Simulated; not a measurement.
All-electron atom: the beryllium ion Be3+ in 1s1.

Method: scalar-relativistic Kohn-Sham, OLYP, spin-polarised, spherical densities, point nucleus; open shells are filled with parallel spins first; computed with a radial shooting solver on a logarithmic mesh with Libxc functionals.

Energy parts (eV):
part                    energy
total                 -217.544
kinetic                217.637
electron-nucleus      -435.360
Hartree                 33.933
exchange-correlation   -33.754

Orbitals (lengths in bohr, moments of r in powers of bohr; r(max) is where P^2 peaks; r(90%) holds 90 % of the orbital's charge):
| orbital | occ. | eigenvalue (eV) | <r^4> | r(90%) | <r> | r(max) |
|---|---|---|---|---|---|---|
| 1s up | 1 | -192.5696 | 0.09244 | 0.671 | 0.3767 | 0.2491 |

The highest occupied level is 1s up at -192.57 eV. For comparison, the ionisation energy in NIST's Atomic Spectra Database is 217.72 eV (theoretical). In exact Kohn-Sham theory the highest level is minus the ionisation energy, but local and semilocal functionals leave it too shallow, through self-interaction and a potential that decays too fast; potentials with the right tail come closer.

The run behind this needed 0.04 s of wall time on one thread (processor not recorded).
